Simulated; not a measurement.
The numbers below are computed, except where a source is named.
Ce, configuration [Kr] 4d10 4f1 5s2 5p5 5d1 6s2 7s1 (not the ground configuration). Code: a radial shooting solver on a logarithmic mesh with Libxc functionals. Model: scalar-relativistic Kohn-Sham, PBE, spin-polarised, spherical densities, point nucleus; open shells are filled with parallel spins first (spin-orbit coupling, left out, can overturn this in heavy ions).

Normalised radial functions P(r) = r R(r), r in bohr:

| r | 6s down | 7s up |
|---|---|---|
| 0.002343 | 0.0257 | 0.0092 |
| 0.003253 | 0.0325 | 0.0117 |
| 0.004552 | 0.0404 | 0.0145 |
| 0.006319 | 0.0481 | 0.0172 |
| 0.008842 | 0.0542 | 0.0194 |
| 0.01227 | 0.0554 | 0.0198 |
| 0.01704 | 0.0475 | 0.0170 |
| 0.02384 | 0.0254 | 0.0091 |
| 0.0331 | -0.0116 | -0.0042 |
| 0.04595 | -0.0568 | -0.0204 |
| 0.0643 | -0.0883 | -0.0316 |
| 0.08926 | -0.0705 | -0.0253 |
| 0.1239 | 0.0115 | 0.0041 |
| 0.1734 | 0.1117 | 0.0401 |
| 0.2407 | 0.1120 | 0.0401 |
| 0.3368 | -0.0415 | -0.0150 |
| 0.4676 | -0.1863 | -0.0667 |
| 0.6491 | -0.0943 | -0.0328 |
| 0.9083 | 0.1905 | 0.0694 |
| 1.261 | 0.2943 | 0.1021 |
| 1.75 | 0.0230 | -0.0045 |
| 2.449 | -0.4063 | -0.1511 |
| 3.4 | -0.5997 | -0.1543 |
| 4.72 | -0.4538 | 0.0301 |
| 6.605 | -0.1921 | 0.2740 |
| 9.169 | -0.0472 | 0.4056 |
| 12.83 | -0.0043 | 0.2410 |
| 17.81 | -0.0001 | 0.0722 |
| 24.72 | 0.0000 | 0.0090 |

6s down: eigenvalue -6.475 eV, 5 radial nodes at r = 0.0302, 0.119, 0.313, 0.730, 1.78 bohr, <r> = 3.87 bohr, 90 % of the charge inside 5.58 bohr. 7s up: eigenvalue -1.468 eV, 6 radial nodes at r = 0.0302, 0.119, 0.313, 0.728, 1.73, 4.53 bohr, <r> = 9.59 bohr, 90 % of the charge inside 13.3 bohr.

Timing: the calculation behind this took 0.36 s of wall time on one thread (processor not recorded).
